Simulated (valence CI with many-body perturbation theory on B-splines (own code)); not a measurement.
The numbers below are computed, except where a source is named.
**Ladder of approximations for Og XIV**

Method: valence CI with perturbative core correlation (CI+MBPT): five valence electrons over a frozen Dirac-Fock core [Rn] 5f14, radial functions for each j: 7 s, 7 p, 8 d, 6 f, 4 g, 1 h, with the one-electron correlation potential Σ1, the two-electron term Σ2, the three-electron term Σ3, Breit, model QED; selected CI, second order for the rest (own B-spline code, finite nucleus).

No measured levels were compared; by estimate terms of the open shell hold to 2 to 4 % of their energy, and close levels can change places. Core correlation moves these levels by up to 19000 cm⁻¹, and in measured spectra 5 to 20 % of such shifts remained as error; rates that hang on mixing are uncertain with them. Among the levels kept, up to 490 cm⁻¹ of a level comes from second order outside the variational space, and about a tenth of that is noise between levels of different J, which matters for small intervals. Only levels of the ground parity were solved; by the run's estimate the other parity begins above the list, which can be wrong where configurations are misplaced. The start configuration was taken from a lighter ion of the sequence.

Each rung adds one term. CI alone is the Dirac-Coulomb CI over the frozen core; QED comes last and gives the full result, which names the levels. Energies are above (6d3/2^4 6d5/2) J=5/2 on the same rung, in eV.

Levels are named by their leading jj configuration (3d3/2^4 stands for four electrons in 3d with j = 3/2), which in mixed levels can hold well under half, so a name can repeat and another be missing. Letters in brackets count levels of one name in rising energy.

| Level | CI alone | Σ1 | Σ2 | Σ3 | Breit | QED | Full |
| --- | --- | --- | --- | --- | --- | --- | --- |
| (6d3/2^3 6d5/2^2) J=5/2 [a] | 6.308 | +0.3878 | +0.0968 | +0.0182 | -0.0959 | +0.0188 | 6.734 |
| (6d3/2^3 6d5/2^2) J=7/2 [a] | 8.148 | +0.3901 | +0.0646 | -0.0148 | -0.0974 | +0.0187 | 8.509 |
| (6d3/2^3 6d5/2^2) J=3/2 [a] | 8.248 | +0.3909 | +0.1442 | -0.0150 | -0.0930 | +0.0193 | 8.694 |
| (6d3/2^3 6d5/2^2) J=11/2 | 8.673 | +0.3954 | +0.0485 | -0.0156 | -0.0980 | +0.0182 | 9.021 |
| (6d3/2^3 6d5/2^2) J=9/2 | 9.207 | +0.4028 | +0.0366 | -0.0232 | -0.1020 | +0.0190 | 9.541 |
| (6d3/2^3 6d5/2^2) J=5/2 [b] | 9.455 | +0.4091 | +0.0921 | -0.0241 | -0.1009 | +0.0205 | 9.852 |
| (6d3/2^3 6d5/2^2) J=1/2 | 9.715 | +0.4167 | +0.1519 | -0.0162 | -0.0964 | +0.0230 | 10.194 |
| (6d3/2^3 6d5/2^2) J=7/2 [b] | 10.297 | +0.4028 | +0.0693 | -0.0470 | -0.0997 | +0.0194 | 10.642 |
| (6d3/2^3 6d5/2^2) J=3/2 [b] | 12.251 | +0.4460 | +0.2256 | -0.0495 | -0.1025 | +0.0224 | 12.793 |
| (6d3/2^2 6d5/2^3) J=5/2 [a] | 14.309 | +0.7668 | +0.2725 | +0.0001 | -0.1868 | +0.0375 | 15.199 |
| (6d3/2^2 6d5/2^3) J=7/2 [a] | 15.587 | +0.7859 | +0.2064 | -0.0189 | -0.1929 | +0.0383 | 16.406 |
| (6d3/2^2 6d5/2^3) J=11/2 | 16.004 | +0.7902 | +0.1797 | -0.0166 | -0.1979 | +0.0375 | 16.797 |
| (6d3/2^2 6d5/2^3) J=9/2 [a] | 16.117 | +0.7857 | +0.1916 | -0.0233 | -0.1932 | +0.0381 | 16.916 |
| (6d3/2^2 6d5/2^3) J=1/2 [a] | 16.274 | +0.7896 | +0.2766 | -0.0261 | -0.1877 | +0.0404 | 17.167 |
| (6d3/2^2 6d5/2^3) J=3/2 [a] | 16.665 | +0.7919 | +0.3702 | -0.0313 | -0.1896 | +0.0394 | 17.646 |
| (6d3/2^2 6d5/2^3) J=5/2 [b] | 16.853 | +0.7898 | +0.2672 | -0.0346 | -0.1924 | +0.0396 | 17.723 |
| (6d3/2^2 6d5/2^3) J=13/2 | 16.984 | +0.7975 | +0.1654 | -0.0263 | -0.2005 | +0.0376 | 17.757 |
| (6d3/2^2 6d5/2^3) J=9/2 [b] | 17.950 | +0.7971 | +0.2895 | -0.0461 | -0.1942 | +0.0382 | 18.835 |
| (6d3/2^2 6d5/2^3) J=7/2 [b] | 18.055 | +0.7962 | +0.2462 | -0.0497 | -0.1954 | +0.0403 | 18.893 |

The middle columns are the shifts that each term adds.

Q: How does the ionisation energy move along the ladder, and which term matters most?

A: CI alone 221.73, + Σ1 223.46, + Σ2 224.83, + Σ3 224.81, + Breit 224.77, + QED 224.79 eV. The largest step is Σ1, 1.74 eV.

Run time: the run behind this needed 7.7 min (wall time) on one thread of Intel Xeon 6975P-C (Granite Rapids). The host was shared with other jobs.
